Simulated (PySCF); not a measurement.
Isomers of C6H4ClN3.

All values: PBE0/pcSseg-1 (PySCF) at GFN2-xTB geometries, gas phase, one conformer each.

Question: Rank by the lowest IAO charge on any atom, highest value first.
A. `Clc1cccc2cnnn12`
B. `Clc1ccc2cnnn2c1`
C. `c12n[nH]nc1cc(Cl)cc2`

Answer: B (-0.162 e), A (-0.189 e), C (-0.247 e).

Question: Rank by dipole moment, highest first.
A. `ClC1=C2NN=NC2=CC=C1`
B. `ClC1=CC=CC2=CN=NN12`
C. `Clc1ccc2cnnn2c1`
D. `Clc1ccc2n[nH]nc2c1`

Answer: B (5.11 D), C (3.96 D), A (2.78 D), D (1.70 D).

All values together:

| SMILES | μ (D) | HOMO (eV) | LUMO (eV) | lowest IAO charge (e) | highest IAO charge (e) | lowest Hirshfeld charge (e) | highest Hirshfeld charge (e) |
| --- | --- | --- | --- | --- | --- | --- | --- |
| Clc1ccc2cnnn2c1 | 3.96 | -6.85 | -1.81 | -0.162 (N) | +0.199 (H) | -0.129 (N) | +0.075 (H) |
| Clc1cccc2nn[nH]c12 | 2.78 | -7.25 | -1.60 | -0.181 (N) | +0.316 (H) | -0.129 (N) | +0.163 (H) |
| Clc1cccc2cnnn12 | 5.11 | -6.73 | -1.69 | -0.189 (C) | +0.182 (H) | -0.126 (N) | +0.072 (C) |
| Clc1ccc2n[nH]nc2c1 | 1.70 | -7.02 | -1.82 | -0.247 (N) | +0.325 (H) | -0.143 (N) | +0.177 (H) |

Timing: 4 timed runs behind this (PBE0/pcSseg-1 NMR shielding; inputs of 14 atoms) took 25 s to 1.8 min of wall time each, on one thread of various Arm Neoverse and Intel Xeon processors (where recorded). Some hosts were shared, so the times are rough.
